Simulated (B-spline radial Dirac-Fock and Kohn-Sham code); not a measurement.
**Radiative decay of the M5 hole in At⁷⁺**

System: the At⁷⁺ ion, configuration [Xe] 4f14 5d10.

Method: independent-particle rates on relativistic LDA orbitals of the hole state (multipoles up to L = 3, Coulomb Auger matrix elements, transition energies from Dirac-Fock). Computed with a radial atomic solver.

| line | multipole | energy (eV) | width (meV) | share (%) |
| --- | --- | --- | --- | --- |
| Mζ1 | E1 | 2024.6 | 2.90 | 2.95 |
| Mα2 | E1 | 2577.1 | 4.61 | 4.69 |
| Mα1 | E1 | 2583.4 | 90.2 | 91.7 |
| M5-O3 | E1 | 2667.9 | 0.600 | 0.610 |

The listed lines hold 100.0 % of the radiative rate. The radiative width is 0.0983 eV in the length form and 0.0987 eV in the velocity form; the two differ because the transition energies are not eigenvalue differences of the potential that gave the orbitals.
